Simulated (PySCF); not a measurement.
Here is a job for PySCF.
```python
from pyscf import gto, scf

mol = gto.M(
    atom='''
Si   -1.193374   -0.019753    0.024776
O    -0.715995    1.358664   -0.672155
O    -2.057128    0.339443    1.296191
O    -2.243166   -0.670933   -0.894804
N     0.222391   -0.523412    0.314455
C     0.276700   -2.072093    0.914103
Ge    1.671447    0.279166   -0.268243
H    -1.251677    2.087735   -1.233127
H    -1.739278    0.879185    2.136603
H    -2.950289   -1.365014   -0.572685
H    -0.158303   -2.066329    1.722381
H     1.160770   -2.294124    0.954286
H    -0.104758   -2.709744    0.002679
H     2.926426   -0.626296    0.216210
H     1.635384    0.508408   -1.655583
H     1.870078    1.637591    0.532704
''',
    basis='sto-3g',
    charge=0,
    spin=0,
    verbose=3,
)

mf = scf.RHF(mol)
mf.kernel()
g = mf.nuc_grad_method()
grad = g.kernel()
```

Estimate the HOMO-LUMO gap that HF/STO-3G, gradient (PySCF) returns for this input.

18.80 eV

What is the computed dipole moment (HF/STO-3G, gradient)?

1.54 D

Estimate the total energy that HF/STO-3G, gradient returns for this input.

-2655.1912 Eh

What is the computed Mulliken (on the basis functions themselves) charges in atom order (HF/STO-3G, gradient)?

Si1 1.53, O2 -0.54, O3 -0.55, O4 -0.54, N5 -0.75, C6 -0.21, Ge7 0.77, H8 0.14, H9 0.14, H10 0.17, H11 0.11, H12 0.11, H13 0.06, H14 -0.15, H15 -0.15, H16 -0.15

What number of basis functions does HF/STO-3G, gradient give?

61

Predict the HOMO energy from HF/STO-3G, gradient.

-7.85 eV

Roughly what does it cost on one core?

very roughly 11 core-seconds.
